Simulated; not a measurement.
Reaction (formal exchange of groups at the Al–C bond): `C[CH2][AlH][O][SiH3]` + `C=CCF` → `[F][AlH][O][SiH3]` + `C=CCCC`

Isolated molecules relaxed with PBE0-D4/def2-TZVP; ΔE leaves out vibrations. CCSD(T)/CBS adds triple-zeta CCSD(T) − MP2 to the extrapolated MP2 energy (def2 sets, frozen cores). This one scheme is used for every species. DFT in def2-TZVPP. HSE06 is defined as in plane-wave codes. One conformer a species, not always the lowest.

`C[CH2][AlH][O][SiH3]`:

```xyz
14

C     0.905    1.663    0.029
C     1.489    0.560    0.911
Al    0.546   -1.148    0.892
O    -0.821   -1.328   -0.084
Si   -2.057   -1.154   -1.118
H     1.485    2.588    0.088
H    -0.122    1.906    0.314
H     0.874    1.366   -1.022
H     1.548    0.894    1.955
H     2.534    0.362    0.635
H     0.979   -2.409    1.747
H    -1.984    0.159   -1.818
H    -3.351   -1.227   -0.387
H    -2.024   -2.233   -2.142
```

`C=CCF`:

```xyz
9

C    -0.160    0.950   -0.989
C    -0.373    0.392    0.192
C     0.264   -0.864    0.666
F     1.117   -1.397   -0.274
H    -0.658    1.869   -1.273
H     0.519    0.503   -1.705
H    -1.056    0.849    0.905
H     0.843   -0.682    1.581
H    -0.497   -1.619    0.897
```

`[F][AlH][O][SiH3]`:

```xyz
8

F     2.704   -0.871    0.563
Al    1.764   -0.056   -0.512
O     0.129    0.098   -0.206
Si   -1.398    0.072    0.357
H     2.423    0.553   -1.790
H    -1.721    1.381    0.983
H    -2.339   -0.175   -0.766
H    -1.562   -1.003    1.371
```

`C=CCCC`:

```xyz
15

C     1.369   -2.256   -0.218
C     1.215   -1.046    0.301
C     0.464    0.074   -0.336
C    -0.714    0.554    0.508
C    -1.446    1.725   -0.122
H     1.920   -3.032    0.300
H     0.949   -2.513   -1.186
H     1.650   -0.833    1.277
H     1.144    0.921   -0.497
H     0.109   -0.235   -1.325
H    -0.352    0.834    1.504
H    -1.404   -0.282    0.661
H    -2.286    2.051    0.495
H    -1.841    1.459   -1.106
H    -0.779    2.581   -0.256
```

(1) Is it downhill or uphill in electronic energy at CCSD(T)/CBS, and by how much? (Estimate.)

(2) What do these levels give: HSE06-D4, PBE-QIDH, PBE, r2SCAN0, MP2/def2-QZVPP, SCS-MP2/def2-QZVPP? (Estimate.)

Largest T1 diagnostic among the species: 0.012.

Answers

(1) The calculation gave: Downhill: ΔE = -60.5 kcal/mol.

(2) The calculation gave: HSE06-D4 -56.0, PBE-QIDH -59.6, PBE -54.7, r2SCAN0 -58.3, MP2/def2-QZVPP -63.4, SCS-MP2/def2-QZVPP -62.3 kcal/mol.

Leaving LDA and LC-ωPBE aside and taking each functional with its dispersion term where it has one, the values, not all of them listed here, spread over 5.0 kcal/mol, from PBE-QIDH to PBE-D4. At CCSD(T), def2-SVP lies +1.0 kcal/mol from the extrapolated value and def2-TZVPP +0.7 kcal/mol. From PBE to PBE0 (25 % exact exchange), in def2-TZVPP and without D4, ΔE moves by −1.5 kcal/mol.

Wall times of runs on species here (8 to 15 atoms): LC-wPBE/def2-TZVPP single point (4 runs), 2.4 to 12 s each on 2 to 4 threads; PBE0-D4/def2-TZVPP single point (4 runs), 2.4 to 15 s each on 2 to 4 threads; CCSD(T)/def2-TZVPP single point (4 runs), 2.1 s to 8.8 min each on 2 to 4 threads, plus one NVIDIA H100 GPU for 3 of the runs; CCSD(T)/def2-QZVPP single point (2 runs), 7 to 15 s each on one NVIDIA H100 GPU, with 2 threads; MP2/def2-QZVPP single point (2 runs), 6.5 to 27 s each on 2 to 4 threads, plus one NVIDIA H100 GPU for one of the runs; PBE0-D4/def2-TZVP vibrational analysis (3 runs), 89 s to 3.3 min each on 2 to 4 threads. They ran on AMD EPYC 7B13 or AMD EPYC 7R13 (where recorded). Some hosts and some GPUs were shared, and the program was a development build.
